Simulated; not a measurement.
Be3+, 1 electrons, occupied as 2s1 (not the ground configuration).

Method: Dirac Kohn-Sham, PBE, spin-unpolarised, spherical densities, finite nucleus; Fermi nuclear charge, rms radius 2.519 fm; computed with a radial shooting solver on a logarithmic mesh with Libxc functionals.

Energy parts (eV):
part                    energy
total                  -54.038
kinetic                 53.732
electron-nucleus      -108.179
Hartree                  8.203
exchange-correlation    -7.794

Orbitals (lengths in bohr, moments of r in powers of bohr):
| orbital | occ. | eigenvalue (eV) | <r> |
|---|---|---|---|
| 2s1/2 | 1 | -47.9902 | 1.497 |

The highest occupied level is 2s1/2 at -47.990 eV. Summed over all electrons, <r^2> = 2.612 bohr^2, which gives a Langevin (diamagnetic) susceptibility term of -2.07 x 10^-6 cm^3/mol.

Timing: the run behind this took 0.02 s of wall time on one thread (processor not recorded).
